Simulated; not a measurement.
`C[SiH2][NH][ZnH]` and `BCN[SiH2]C` differ in one atom or group.

PBE0-D4/def2-TZVP geometries, multiplicity 1. Each molecule was computed in one conformer, which needn't be the lowest.

Scalar relativity is left out up to krypton.

```
                                          property  `C[SiH2][NH][ZnH]`
             HOMO energy (ωB97M-V/def2-TZVPP) / eV               -9.27
               LUMO energy (B3LYP/def2-TZVPP) / eV               -0.71
size of the dipole moment (ωB97M-V/def2-TZVPP) / D                0.98
           HOMO–LUMO gap (ωB97M-V/def2-TZVPP) / eV               10.16
    size of the dipole moment (PBE/def2-TZVPP) / D                0.86
                HOMO energy (PBE0/def2-TZVPP) / eV               -6.95
```

(1) What does the change do to each property? (Estimate.)

## Answers

(1) The calculation gave: 
| property | `BCN[SiH2]C` | shift |
| --- | --- | --- |
| HOMO energy (ωB97M-V/def2-TZVPP) / eV | -9.04 | 0.23 |
| LUMO energy (B3LYP/def2-TZVPP) / eV | -1.66 | -0.95 |
| size of the dipole moment (ωB97M-V/def2-TZVPP) / D | 0.55 | -0.43 |
| HOMO–LUMO gap (ωB97M-V/def2-TZVPP) / eV | 9.54 | -0.62 |
| size of the dipole moment (PBE/def2-TZVPP) / D | 0.53 | -0.33 |
| HOMO energy (PBE0/def2-TZVPP) / eV | -6.71 | 0.24 |

With PBE0 the HOMO rises by 0.24 eV and the LUMO falls by 0.97 eV, so the gap narrows by about 1.21 eV. PBE moves the HOMO by 0.29 eV and ωB97M-V by 0.23 eV. Dipoles are sizes alone; their direction can turn.

B3LYP here is the variant with VWN-RPA as its local correlation; programs differ in this.

Positive LUMOs are unbound, so they and the gaps depend on the basis.

Wall-clock times of runs on species here (11 to 15 atoms): PBE0-D4/def2-TZVPP single point (2 runs), 2.9 to 3.9 s each; B97M-V/def2-TZVPP single point, 6.5 s; wB97M-V/def2-TZVPP single point (2 runs), 9 to 16 s each; PBE0-D4/def2-TZVP relaxation (2 runs), 52 s to 2.6 min each; PBE0-D4/def2-TZVP vibrational analysis, 2.6 min. They ran on 4 threads of Arm Neoverse V1 or Intel Xeon Platinum 8488C. The hosts were shared, so the times are rough. The program was a development build.
